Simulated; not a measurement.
Question: All-electron atom: Po in [Xe] 4f14 5d10 6s1 6p5 (not the ground configuration). Calculated with a radial shooting solver on a logarithmic mesh with Libxc functionals: scalar-relativistic Kohn-Sham, SCAN, spin-polarised, spherical densities, finite nucleus; open shells are filled with parallel spins first (spin-orbit coupling, left out, can overturn this in heavy ions); meta-GGA in the generalised Kohn-Sham scheme; Fermi nuclear charge, rms radius 5.5628 fm. Some entries of the table are withheld. Estimate them.

| orbital | occ. | eigenvalue (hartree) | <r^2> (bohr^2) |
|---|---|---|---|
| 1s up | 1 | -3429.483 | 0.0003356 |
| 1s down | 1 | -3429.481 | 0.0003356 |
| 2s up | 1 | -620.1832 | 0.005071 |
| 2s down | 1 | -620.1817 | 0.005071 |
| 2p up | 3 | -529.0343 | 0.004358 |
| 2p down | 3 | -529.0324 | 0.004358 |
| 3s up | 1 | -151.0823 | 0.03253 |
| 3s down | 1 | -151.0812 | 0.03253 |
| 3p up | 3 | -124.9978 | 0.03393 |
| 3p down | 3 | -124.9964 | 0.03393 |
| 3d up | 5 | -99.10617 | 0.02818 |
| 3d down | 5 | -99.10440 | 0.02818 |
| 4s up | 1 | -35.44673 | 0.1543 |
| 4s down | 1 | -35.44536 | 0.1543 |
| 4p up | 3 | -26.86458 | 0.1772 |
| 4p down | 3 | -26.86328 | 0.1772 |
| 4d up | 5 | -17.13148 | 0.1978 |
| 4d down | 5 | -17.12921 | 0.1978 |
| 5s down | 1 | -6.49043 | (1) |
| 4f up | 7 | -6.49016 | 0.2192 |
| 4f down | 7 | -6.48631 | 0.2191 |
| 5s up | 1 | -6.48590 | (2) |
| 5p down | 3 | (3) | 0.9529 |
| 5p up | 3 | (4) | 0.9541 |
| 5d up | 5 | -1.30739 | 1.592 |
| 5d down | 5 | -1.29723 | 1.562 |
| 6s up | 1 | -0.70549 | 4.759 |
| 6p up | 3 | (5) | 8.176 |
| 6p down | 2 | (6) | 9.215 |

Answer: 
(1) 5s down <r^2> (bohr^2): 0.7372
(2) 5s up <r^2> (bohr^2): 0.7355
(3) 5p down eigenvalue (hartree): -4.05382
(4) 5p up eigenvalue (hartree): -4.04792
(5) 6p up eigenvalue (hartree): -0.26497
(6) 6p down eigenvalue (hartree): -0.20611

Cost: the run behind this took 0.49 s of wall time on one thread (processor not recorded).
